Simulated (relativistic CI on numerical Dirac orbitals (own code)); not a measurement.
## Ds LXII: sensitivity of the levels to the model

Base calculation: Dirac-Coulomb-Breit CI, orbitals from a KLI potential per configuration, QED by a radiative potential, unscaled Slater integrals.

Configurations in the expansion (outside the closed core [Ar] 3d10): 4s2 4p6 4d10 4f3, 4s2 4p6 4d9 4f4, 4s2 4p6 4d10 4f2 5s, 4s2 4p5 4d10 4f4, 4s2 4p6 4d10 4f2 5p, 4s2 4p6 4d10 4f 5s2, 4s2 4p4 4d10 4f5, 4s 4p6 4d10 4f4, 4s2 4p6 4d9 4f3 5s, 4s2 4p6 4d10 4f 5s 5p, 4s2 4p6 4d10 4f2 5d, 4s2 4p6 4d9 4f2 5s2, 4s2 4p6 4d9 4f3 5p, 4s2 4p6 4d10 4f 5s 5d, 4s2 4p6 4d10 4f 5p2, 4s2 4p6 4d10 4f2 5f, 4p6 4d10 4f5, 4s2 4p6 4d10 4f2 5g, 4s2 4p6 4d10 4f 5p 5d, 4s2 4p5 4d10 4f3 5s, 4s2 4p6 4d10 4f2 6s, 4s2 4p5 4d10 4f2 5s2, 4s2 4p6 4d10 4f 5d2, 4s2 4p6 4d10 4f2 6p, 4s2 4p6 4d10 4f2 6d, 4s2 4p6 4d10 4f2 6g, 4s 4p6 4d10 4f2 5s2, 4s2 4p6 4d10 4f2 7s, 4p6 4d10 4f4 5s. Levels of other configurations are missing.

Variants: (1) Breit term removed; (2) only the first configuration. Shifts of the energy above 4s2 4p6 4d10 4f3 4I°_9/2, in cm⁻¹, for the lowest level and the first level of each name with at least 55 % of one term (blank where a level changes its place among those of its configuration and J or its character, or is not in the variant):

| Level | Base | Δ(1) | Δ(2) |
| --- | --- | --- | --- |
| 4s2 4p6 4d10 4f3 4I°_9/2 | 0 | 0 | 0 |
| 4s2 4p6 4d10 4f3 4I°_11/2 | 306080 | +10186 | -511 |
| 4s2 4p6 4d10 4f3 2K°_13/2 | 378335 | +14794 | +95 |
| 4s2 4p6 4d10 4f3 4F°_5/2 | 381337 | +5096 | +1989 |
| 4s2 4p6 4d10 4f3 4G°_7/2 | 424930 | +4914 | +2768 |
| 4s2 4p6 4d10 4f3 4D°_1/2 | 447460 | +4602 | +3166 |
| 4s2 4p6 4d10 4f3 4I°_13/2 | 643177 | +20673 | -511 |
| 4s2 4p6 4d10 4f3 2H°_11/2 | 699740 | +19688 | +1037 |
| 4s2 4p6 4d10 4f3 2D°_5/2 | 740716 | +14839 | +1721 |
| 4s2 4p6 4d10 4f3 2P°_1/2 | 762416 | +13294 | +2044 |
| 4s2 4p6 4d10 4f3 2I°_13/2 | 766380 | +23356 | +874 |
| 4s2 4p6 4d10 4f3 2L°_17/2 | 775156 | +28922 | +1444 |

At this charge energies of transitions that change n are usually good to better than 1 %, and those within a shell (Δn = 0) to a few per cent.

Ionisation energy from the two ground configurations alone: base 3915.08 eV; Breit term removed 3917.13 eV.

LS names give the leading component of a level, which can be under half, so a name can repeat, a term be missing and a line seem to break the LS rules.

Run times: 3 timed runs behind this needed 0.07 to 18 s of wall time each, on one thread (processor not recorded).
